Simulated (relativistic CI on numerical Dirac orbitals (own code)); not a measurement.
## Rg86+: q coefficients and field-shift factors

Method of calculation: Dirac-Coulomb-Breit CI, separate exchange-only KLI orbitals for each configuration, derivatives by finite differences, unscaled Slater integrals, QED left out (own radial code, finite nucleus).

CI space (outside the closed core [Ne]): 3s2 3p6 3d7, 3s2 3p5 3d8, 3s2 3p4 3d9, 3s 3p6 3d8, 3p6 3d9, 3s2 3p6 3d6 4s, 3s 3p5 3d9, 3s2 3p6 3d6 4p. Levels of other configurations are missing.

With x = (α/α₀)² − 1 an excitation energy changes as ω = ω₀ + qx; K = 2q/ω₀ is the relative enhancement. Terms are leading LS components, so labels can repeat. The field-shift factor is F = δν/δ⟨r²⟩ for the transition from the lowest level.

Lowest level 3s2 3p6 3d7 4F_9/2.

```tsv
Level	ω₀ (cm⁻¹)	q (cm⁻¹)	K	F (GHz/fm²)
3s2 3p6 3d7 2P_3/2	195493	40030	0.41	4.52
3s2 3p6 3d7 2D_5/2	311731	52130	0.334	20.3
3s2 3p6 3d7 4F_7/2	3724518	3.954e+06	2.12	995
3s2 3p6 3d7 4F_9/2	3788408	3.922e+06	2.07	995
3s2 3p6 3d7 4P_3/2	3875125	3.981e+06	2.05	1000
3s2 3p6 3d7 2H_11/2	3889750	3.897e+06	2	1000
3s2 3p6 3d7 4P_5/2	3907762	3.975e+06	2.03	1000
3s2 3p6 3d7 2P_1/2	3912740	3.971e+06	2.03	994
3s2 3p6 3d7 2F_7/2	4023621	3.946e+06	1.96	1000
3s2 3p6 3d7 2F_5/2	4073795	3.96e+06	1.94	1010
3s2 3p6 3d7 2D_3/2	4350271	3.994e+06	1.84	1030
3s2 3p6 3d7 4F_5/2	7534981	7.911e+06	2.1	1990
3s2 3p6 3d7 4P_3/2	7606316	7.926e+06	2.08	1990
```

At this charge energies of transitions that change n are usually good to better than 1 %, and those within a shell (Δn = 0) to a few per cent.
